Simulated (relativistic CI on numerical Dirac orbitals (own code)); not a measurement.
**What each ingredient does to the levels of Ts XLV**

Base calculation: Dirac-Coulomb-Breit CI, orbitals from a KLI potential per configuration, model QED (radiative potential, 1s self-energy scaled to tabulated hydrogen-like ionisation energies up to Z = 110 and extrapolated), unscaled Slater integrals.

Configurations in the expansion (outside the closed core [Kr] 4d10 4f14): 5s2 5p6 5d5, 5s2 5p6 5d4 5f, 5s2 5p5 5d6, 5s2 5p6 5d4 5g, 5s2 5p6 5d4 6s, 5s2 5p5 5d5 5f, 5s 5p6 5d6, 5s2 5p6 5d3 5f 6s, 5s2 5p6 5d4 6p, 5s2 5p5 5d5 5g, 5s 5p6 5d5 5f, 5s2 5p6 5d3 6s 6p, 5s2 5p6 5d4 7s, 5s2 5p6 5d3 6s2, 5s2 5p6 5d2 5f 6s2, 5s2 5p6 5d2 5g 6s2, 5s2 5p5 5d3 5f 6s2, 5p6 5d7, 5p5 5d8, 5p5 5d7 5f. Double excitations out of closed p, d and f shells are left out; levels of such configurations are missing from the list, as are those of other unlisted configurations, and high levels can miss mixing partners. These lack a partner that the ground configuration has and come out too high: 5s2 5p5 5d5 5g.

Variants: (1) only the first 3 configurations; (2) one mean potential for all configurations. Shifts of the energy above 5s2 5p6 5d5 2D_5/2, in cm⁻¹, for the lowest level and the first level of each name with at least 55 % of one term (blank where a level changes its place among those of its configuration and J or its character, or is not in the variant):

```tsv
Level	Base	Δ(1)	Δ(2)
5s2 5p6 5d5 2D_5/2	0	0	0
5s2 5p6 5d5 2D_3/2	513852	-2499	-36
5s2 5p6 5d5 4G_9/2	812386	+3637	-106
5s2 5p6 5d5 2I_13/2	824628	+5653	-108
5s2 5p6 5d5 4D_1/2	825913	+1573	-100
5s2 5p6 5d5 2G_7/2	858685	+3559	-98
5s2 5p6 5d5 4F_5/2	866241	-1248	-94
5s2 5p6 5d5 2P_3/2	952972	+2761	-86
```

At this charge energies of transitions that change n are usually good to better than 1 %, and those within a shell (Δn = 0) to a few per cent.

Ionisation energy from the two ground configurations alone: base 1712.22 eV.

LS names give the leading component of a level, which can be under half, so a name can repeat, a term be missing and a line seem to break the LS rules.

Time and hardware: 3 timed runs behind this took 1 to 30 s of wall time each, on one thread of Arm Neoverse N1. The hosts were shared, so the times are rough.
